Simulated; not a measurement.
Born–Oppenheimer molecular dynamics of BrClH4Sn (7 atoms, charge 0, multiplicity 1). It starts at the highest image of a converged band, a first-order saddle point between two minima.

Method: RKS PBE0/def2-SVP.

```json
{"ensemble": "NVE (velocity Verlet)", "time step": "0.5 fs", "steps asked": "200", "starting velocities drawn for": "100 K", "seed": "11961"}
```

First frame:

```xyz
7
Properties=species:S:1:pos:R:3
Sn -0.218 0.000 -0.139
Cl 0.031 0.000 2.577
H 1.495 0.000 0.019
H -0.697 1.474 -0.851
H -0.697 -1.474 -0.851
Br -2.775 0.000 1.144
H -1.419 0.000 2.298
```

What does the run give?

The run went to its last step.

| Property | Result |
| --- | --- |
| steps done | 200 |
| time covered | 100 fs |
| mean temperature over the second half | 551 K |
| spread of the potential energy over the second half | 28.9 meV per atom |
| mean potential energy of the second half above the start | -41.6 meV per atom |

The conserved energy stayed within 0.028 meV per atom of its start (net change 0.015 meV per atom), so the integration is sound. The kinetic energy rose, since the run started high on the potential surface and went downhill. It ends in pieces (BrH3Sn + ClH), so much of that is their flight and rotation, not heat. A run of 0.1 ps of so small a system gives no equilibrium averages. The orbitals stay closed-shell, which can raise the energy where a bond breaks towards radicals; this wasn't checked here.

What happens to the structure?

Between its relaxed ends the band would form Sn1–Br6, Cl2–H7 and break Sn1–Cl2, Br6–H7. These pairs go: Sn1–Br6 2.86 → 2.54 Å, Cl2–H7 1.48 → 1.33 Å, Sn1–Cl2 2.73 → 3.36 Å, Br6–H7 1.78 → 2.43 Å. In the last frame they stand as after the step (other bonds may differ from the relaxed reactants and products). It ends as BrH3Sn + ClH. Pairs count as bonded within 1.25 times the sum of covalent radii (0.12 Å more for H–H). The details hang on the random start.

How do temperature and energy run in time?


```tsv
time (fs)	T (K)	potential energy less start (eV)	conserved less start (meV/atom)
0	100	0.000	0.00
3	83	0.011	0.00
6	53	0.031	0.01
9	30	0.045	0.01
12	25	0.049	0.01
15	42	0.037	0.01
18	58	0.027	0.00
21	70	0.019	0.01
24	91	0.006	0.00
27	79	0.014	0.00
30	54	0.030	0.01
33	65	0.023	0.01
36	83	0.011	0.00
39	83	0.011	0.01
42	122	-0.014	0.00
45	136	-0.023	0.00
48	126	-0.017	0.01
51	149	-0.032	0.00
54	166	-0.043	0.00
57	182	-0.053	0.02
60	254	-0.100	-0.01
63	287	-0.121	0.01
66	349	-0.161	0.00
69	394	-0.190	-0.01
72	424	-0.209	0.01
75	475	-0.242	0.00
78	523	-0.273	0.01
81	613	-0.331	-0.02
84	686	-0.379	0.01
87	801	-0.453	-0.01
90	879	-0.503	0.01
93	989	-0.575	-0.02
96	1060	-0.621	0.00
99	1147	-0.677	0.00
```

The run took 9.2 min on 2 threads of Arm Neoverse V1, with other jobs on the host, peak memory 0.23 GiB.
